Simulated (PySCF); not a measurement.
Finite-field polarisability of Te²⁺ (tellurium, charge +2)

[Kr] 4d10 5s2 5p2, high-spin 3P determinant. Calculation: PySCF 2.14, in aug-cc-pVQZ-DK3; scalar relativity by spin-free X2C-1e. Frozen: [Kr] 4d10. Energy changes in a uniform field (μhartree):

```csv
axis,F (au),HF,MP2,CCSD,CCSD(T)
x,0.0036,-100.588,-99.391,-99.346,-99.362
x,0.0072,-402.384,-397.601,-397.414,-397.478
y,0.0036,-100.426,-99.587,-99.654,-99.686
y,0.0072,-401.786,-398.432,-398.699,-398.830
```

By symmetry the remaining axis equals y.

**Question.** Derive α along x at CCSD(T) from the two fields.

**Answer.** With ΔE = −αF²/2 − γF⁴/24, α = −(16 ΔE(F) − ΔE(2F))/(6F²) = 15.33 bohr³.

**Question.** And the mean polarisability at each level?

**Answer.** The components xx, yy, zz at CCSD(T) are 15.33, 15.38, 15.38, the third axis being equal by symmetry to one of the two computed. Means: HF 15.51, MP2 15.36, CCSD 15.36, CCSD(T) 15.37 bohr³.
